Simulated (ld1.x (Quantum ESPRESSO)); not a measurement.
PBE TM dataset for iridium (Ir), fully relativistic all-electron reference.

Ir, norm-conserving Troullier–Martins (Kleinman–Bylander form), made with ld1.x (Quantum ESPRESSO) 7.5 (PBE, fully relativistic). Core [Kr] 4d10 4f14, reference 5s2 5p6 5d7 6s2 6p0. Waves: 5s (bound): rc 1.50 bohr; 5p (bound): rc 1.40 bohr; 5d (bound): rc 1.25 bohr. Local part: the d channel. Core correction: none.

Open shells are filled in proportion to 2j + 1 (rel_dist='average').

Occupied shells without a wave of their own: 6s. They enter only through the test configuration that unscreens the potential.

All-electron outer shells of the reference configuration (PBE, scalar-relativistic, ld1.x):

| shell | level (eV) | outermost node (bohr) | outermost maximum (bohr) |
| --- | --- | --- | --- |
| 4d | -290.99 | 0.21 | 0.42 |
| 5s | -97.99 | 0.50 | 0.89 |
| 4f | -62.19 | – | 0.39 |
| 5p | -54.70 | 0.54 | 1.01 |
| 5d | -7.15 | 0.59 | 1.29 |
| 6s | -6.33 | 1.17 | 2.38 |
| 6p | -1.22 | 1.39 | 3.47 |

(1) Tests: 5s2 5p6 5d7 6s1 6p0; 5s2 5p6 5d7 6s0 6p0; 5s2 5p6 5d6 6s0 6p0; 5s2 5p6 5d6 6s2 6p0; 5s2 5p6 5d5 6s0 6p0; 5s2 5p6 5d7 6s0 6p2; 5s2 5p6 5d7 6s1.5 6p0. Which has the largest error in its energy relative to the reference configuration, and how large is it?

A Bessel basis up to 400 Ry misses an occupied level by 0.03 Ry, so cutoffs and ghosts were not judged. The potential misses its own reference levels by up to 0.8 eV.

Results:

(1) 5s2 5p6 5d5 6s0 6p0, with +3310 meV (all-electron minus pseudo) on +101.45 eV.

Run time: the run behind this needed 3.5 s (wall time) on one thread (processor not recorded).
